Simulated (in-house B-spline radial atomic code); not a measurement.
BHandHLYP excitations of Og6+

Method: BHandHLYP. Computed with a B-spline radial code for spherical atoms: linear response of the closed shell [Rn] 5f14 6d10 7s2 with the functional's adiabatic kernel; scalar-relativistic (spin-free one-electron X2C), finite nucleus, no spin-orbit coupling, no double excitations, S, P, D and F terms only; shells from n = 5 respond. Only terms of natural parity with L up to 3 were computed.

The configuration is carried over from the isoelectronic series.

Spin-orbit coupling is strong here, so these LS terms don't match observed levels.

Command:
```bash
python run_td.py task.json out
```
Settings (radii: box in bohr, nucleus in fm):
```
Z                        118
electrons                112
configuration            [Rn] 5f14 6d10 7s2
hamiltonian              x2c
method                   bhandhlyp
box_radius               14.35
rms_radius               6.13519
intervals                69
```

Time taken, with all properties: 5 s on 1 thread of Intel(R) Xeon(R) Platinum 8488C (Sapphire Rapids), on a shared host.

The lowest states, in the order of their Tamm-Dancoff energies; the method's threshold (minus the highest occupied level) is 90.41 eV. Labels give the largest channel, * marks a mixed state, and oscillator strengths are full-response dipole values. Semilocal kernels can invert the small singlet-triplet splittings of Rydberg terms. Energies in eV:

```
     state  full response  Tamm-Dancoff  oscillator strength
7s → 7p 3P         24.465        24.558                    -
7s → 7p 1P              ?             ?                    ?
6d → 7p 3P          36.75         36.81                    -
6d → 7p 3F          36.98         37.06                    -
6d → 7p 1F          37.86         37.87                    -
6d → 7p 1P          38.95         39.08                 1.61
7s → 6f 3F          42.39         42.43                    -
7s → 6f 1F          43.80         43.83                    -
7s → 8s 3S          45.57         45.58                    -
7s → 7d 3D          46.10         46.11                    -
7s → 8s 1S              ?             ?                    -
7s → 7d 1D          46.73         46.74                    -
6d → 6f 3P          53.61         53.67                    -
6d → 6f 3F          55.12         55.15                    -
7s → 8p 3P          55.39         55.39                    -
7s → 8p 1P          55.42         55.43                0.178
```

Task: Where does 7s → 7p 1P lie?

Result: At 27.384 eV in full response, 27.658 eV in Tamm-Dancoff, oscillator strength 1.59.

Task: Where does 7s → 8s 1S lie?

Result: At 46.41 eV in full response, 46.46 eV in Tamm-Dancoff.

Task: How large is the singlet-triplet splitting of 7s → 7p (P terms) in Tamm-Dancoff?

Result: 3.1 eV, from the unrounded values.

Task: What polarisabilities and dispersion coefficient does the method give?

Result: Dipole 4.834 bohr³, quadrupole 8.013 bohr⁵, C6 32.13 hartree·bohr⁶ for two such species.
